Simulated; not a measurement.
Values are calculated unless marked as measured or tabulated.
Q: Bh5+, 102 electrons, occupied as [Rn] 5f14 6d2. Level of theory: non-relativistic Kohn-Sham, OLYP, spin-polarised, spherical densities, point nucleus; open shells are filled with parallel spins first (spin-orbit coupling, left out, can overturn this in heavy ions); relativity is left out, which matters for an element this heavy (a radial shooting solver on a logarithmic mesh with Libxc functionals). Some entries of the table are withheld. Estimate them.

| orbital | occ. | eigenvalue (hartree) | <1/r> (bohr^-1) |
|---|---|---|---|
| 1s down | 1 | -5053.840 | 106.4 |
| 1s up | 1 | -5053.840 | 106.4 |
| 2s up | 1 | -905.9078 | 25.40 |
| 2s down | 1 | -905.9044 | 25.40 |
| 2p up | 3 | -881.0201 | 25.46 |
| 2p down | 3 | -881.0174 | 25.46 |
| 3s up | 1 | -241.5853 | 10.14 |
| 3s down | 1 | -241.5839 | 10.14 |
| 3p up | 3 | -228.9831 | 10.11 |
| 3p down | 3 | -228.9818 | 10.12 |
| 3d up | 5 | -205.4445 | 10.09 |
| 3d down | 5 | -205.4424 | 10.09 |
| 4s up | 1 | -67.56017 | 4.734 |
| 4s down | 1 | -67.55811 | 4.734 |
| 4p up | 3 | -61.42860 | 4.667 |
| 4p down | 3 | -61.42639 | 4.667 |
| 4d up | 5 | -49.91746 | 4.540 |
| 4d down | 5 | -49.91481 | 4.540 |
| 4f up | 7 | -33.71272 | 4.354 |
| 4f down | 7 | -33.71022 | 4.354 |
| 5s up | 1 | -17.15494 | 2.304 |
| 5s down | 1 | -17.15089 | 2.304 |
| 5p up | 3 | -14.54243 | 2.219 |
| 5p down | 3 | -14.53851 | 2.219 |
| 5d up | 5 | -9.83229 | 2.035 |
| 5d down | 5 | -9.82809 | 2.035 |
| 6s up | 1 | (1) | 1.014 |
| 6s down | 1 | (2) | 1.022 |
| 5f up | 7 | -3.96017 | 1.655 |
| 5f down | 7 | -3.95077 | 1.659 |
| 6p up | 3 | -3.38273 | (3) |
| 6p down | 3 | -3.32522 | (4) |
| 6d up | 2 | -2.10232 | 0.7404 |
| 6d down | 0 | -2.03937 | 0.7356 |

A: 
(1) 6s up eigenvalue (hartree): -4.19949
(2) 6s down eigenvalue (hartree): -4.15035
(3) 6p up <1/r> (bohr^-1): 0.9276
(4) 6p down <1/r> (bohr^-1): 0.9342

The calculation behind this took 0.39 s (wall time) on one thread of Intel Xeon Platinum 8259CL. The host was shared with other jobs, which can slow a run.
